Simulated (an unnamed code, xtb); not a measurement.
One start, two levels: H5OSi2 (intended: SMILES [SiH2]O[SiH3]), every atom displaced at random, sigma 0.40 A.

```xyz
8

Si     0.6372     1.1757    -1.0545
O      0.9884     0.5391     0.5143
Si    -0.8308    -0.7856     0.9370
H      1.6044     0.7032    -2.1232
H     -0.8770     2.2883    -1.2380
H     -1.6204    -0.9047     1.5019
H      0.3881    -2.2006    -0.4871
H     -0.2899    -0.8154     1.9496
```
Charge 0, spin multiplicity 2.

With GFN2-xTB (xtb 6.7.1) the first stationary point (minimum) lies 440.4 kcal/mol below the start; the intended bonds are there; point group C1.

### Question
What does B3LYP (VWN5)/def2-TZVP, unrestricted (unnamed code) give from the same start?

### Answer
The same connectivity: the first stationary point (minimum) lies 340.8 kcal/mol below the start; the intended bonds are there; point group C1.
Bond lengths (Å): Si1–O2 1.640, Si1–H4 1.492, Si1–H5 1.488, O2–Si3 1.641, Si3–H6 1.482, Si3–H7 1.482, Si3–H8 1.479; angles (°): O2–Si1–H4 109.8, O2–Si1–H5 108.0, H4–Si1–H5 110.2, Si1–O2–Si3 153.1, O2–Si3–H6 109.9, O2–Si3–H7 110.1, O2–Si3–H8 108.3, H6–Si3–H7 109.2, H6–Si3–H8 109.6, H7–Si3–H8 109.7. GFN2-xTB: This xTB method has no spin polarisation; the multiplicity only sets the occupations.
B3LYP (VWN5): <S²> = 0.75. Bonds are judged by distance (1.2 times the sum of covalent radii, 1.32 for bridging hydrogen, 1.5 where pieces are held stiffly; atoms across a flat four-ring of two O, N, S or halogen bridges, and doubly bridged s-block atoms, are not joined).
